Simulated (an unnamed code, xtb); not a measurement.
One start, two levels: C2H10OSi2 (intended: SMILES OCC([SiH3])[SiH3]), torsions set: O1-C2-C3-Si4 = 60 deg, H6-O1-C2-C3 = -60 deg, Si5-C3-Si4-H10 = 60 deg.

```xyz
15

O     -0.3780     0.6118    -1.8572
C     -1.1245    -0.2022    -0.9947
C     -0.3646    -0.4106     0.3182
Si    -0.0383     1.2212     1.1877
Si     1.2785    -1.2554    -0.0005
H     -0.2509     1.4735    -1.3817
H     -1.3263    -1.1843    -1.4806
H     -2.0985     0.2939    -0.7820
H     -0.9621    -1.0591     0.9932
H      0.8053     2.0727     0.3358
H      0.6485     0.9693     2.4634
H     -1.3140     1.9034     1.4507
H      1.0432    -2.5553    -0.6460
H      2.1021    -0.4137    -0.8814
H      1.9794    -1.4652     1.2751
```
Charge 0, spin multiplicity 1.

With GFN2-xTB in xtb the first stationary point (minimum) lies 0.149 eV below the start; the intended bonds are there; point group C1.

### Question
What does PBE0/def2-TZVP, restricted in the unnamed code give from the same start?

### Answer
The same connectivity: the first stationary point (minimum) lies 0.185 eV below the start; the intended bonds are there; point group C1.
Distances (Å): O1–C2 1.412, O1–H6 0.962, C2–C3 1.535, C2–H7 1.093, C2–H8 1.100, C3–Si4 1.880, C3–Si5 1.888, C3–H9 1.098, Si4–H10 1.492, Si4–H11 1.486, Si4–H12 1.489, Si5–H13 1.487, Si5–H14 1.486, Si5–H15 1.489; angles (°): C2–O1–H6 108.7, O1–C2–C3 112.4, O1–C2–H7 105.3, O1–C2–H8 110.7, C3–C2–H7 109.9, C3–C2–H8 111.2, H7–C2–H8 107.0, C2–C3–Si4 112.1, C2–C3–Si5 110.8, C2–C3–H9 109.1, Si4–C3–Si5 111.7, Si4–C3–H9 106.4, Si5–C3–H9 106.6, C3–Si4–H10 109.3 (the first ones only). PBE0: Another start of this set ends 0.028 eV lower at this level (same bonds; that end against this one: another conformation, O–C–C–Si torsions 50/174° against 48/77°; C1). Bonds are judged by distance (1.2 times the sum of covalent radii, 1.32 for bridging hydrogen, 1.5 where pieces are held stiffly; atoms across a flat four-ring of two O, N, S or halogen bridges, and doubly bridged s-block atoms, are not joined).
